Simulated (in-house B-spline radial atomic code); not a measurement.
**TDHF excitations of Og**

Method: TDHF. Computed with an all-electron radial atomic-structure program (B-spline basis): linear response of the closed shell [Rn] 5f14 6d10 7s2 7p6 with bare exchange (time-dependent Hartree-Fock); scalar-relativistic (spin-free one-electron X2C), finite nucleus, no spin-orbit coupling, no double excitations, S, P, D and F terms only; shells from n = 5 respond. Only terms of natural parity with L up to 3 were computed.

Spin-orbit coupling is strong here, so these LS terms don't match observed levels.

Command:
```bash
python run_td.py task.json out
```
Settings (radii: box in bohr, nucleus in fm):
```
Z                        118
electrons                118
configuration            [Rn] 5f14 6d10 7s2 7p6
hamiltonian              x2c
method                   hf
box_radius               75
rms_radius               6.13519
intervals                75
```

Time taken, with all properties: 12 s on 1 thread of Arm Neoverse N1, on a shared host.

The lowest states, in the order of their Tamm-Dancoff energies; the method's threshold (minus the highest occupied level) is 10.688 eV. Labels give the largest channel, * marks a mixed state, and oscillator strengths are full-response dipole values. Energies in eV:

```tsv
state	full response	Tamm-Dancoff	oscillator strength
7p → 8s 3P	6.072	6.180	-
7p → 8s 1P	6.817	6.831	0.627
7p → 8p 3S	8.113	8.140	-
7p → 8p 3D	8.419	8.433	-
7p → 8p 1D	8.517	8.521	-
7p → 7d 3P	8.563	8.603	-
7p → 8p 1S	?	?	-
7p → 7d 3F	?	?	-
7p → 7d 1F	8.931	8.938	-
```

**Question.** Where does 7p → 7d 3F lie?

**Answer.** At 8.680 eV in full response, 8.729 eV in Tamm-Dancoff.

**Question.** Where does 7p → 8p 1S lie?

**Answer.** At 8.694 eV in full response, 8.724 eV in Tamm-Dancoff.

**Question.** How large is the singlet-triplet splitting of 7p → 8s (P terms) in Tamm-Dancoff?

**Answer.** 0.651 eV, from the unrounded values.

**Question.** What polarisabilities and dispersion coefficient does the method give?

**Answer.** Dipole 43.61 bohr³, quadrupole 369.9 bohr⁵, C6 629.9 hartree·bohr⁶ for two such species. Recommended dipole value: 58 ± 6 bohr³ (Schwerdtfeger and Nagle, table of static dipole polarizabilities (2023 update)), which includes relativity and correlation.
